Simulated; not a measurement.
Basis-set extrapolation for C₂H₃ClSSi, SMILES `Cl[SiH2]C1=CS1` (PBE0-D4/def2-TZVP geometry, frozen core). Multiplicity 1, RHF reference.

```json
{"": "HF", "def2-TZVPP": "-1223.472522", "def2-QZVPP": "-1223.509096"}
{"": "MP2 correlation", "def2-TZVPP": "-0.787062", "def2-QZVPP": "-0.851462"}
{"": "CCSD(T) correlation", "def2-TZVPP": "-0.876094", "def2-QZVPP": "not run"}
```

Energies in hartree. Use E(X) = E(∞) + A·exp(−7.88·√X) for Hartree–Fock and E(X) = E(∞) + B·X^(−2.97) for correlation, with X = 3 and 4, and add CCSD(T) minus MP2 of the smaller set to the MP2 limit.

Task: What is the CCSD(T) energy at the basis-set limit?

Result: HF limit: -1223.509096 + (-0.036574) × 0.13774 = -1223.51413. MP2 limit: -0.851462 + (-0.064400) × 0.74074 = -0.89917. Higher-order term: -0.876094 − (-0.787062) = -0.08903. Total: -1224.50233 hartree, 4.18 eV below CCSD(T)/def2-TZVPP.

Wall-clock times of runs on this molecule (8 atoms): PBE0-D4/def2-TZVPP single point, 5.5 s; PBE0-D4/def2-TZVP vibrational analysis, 3.8 min. They ran on 2 threads of Arm Neoverse V1. The hosts were shared with other jobs. The program was a development build.
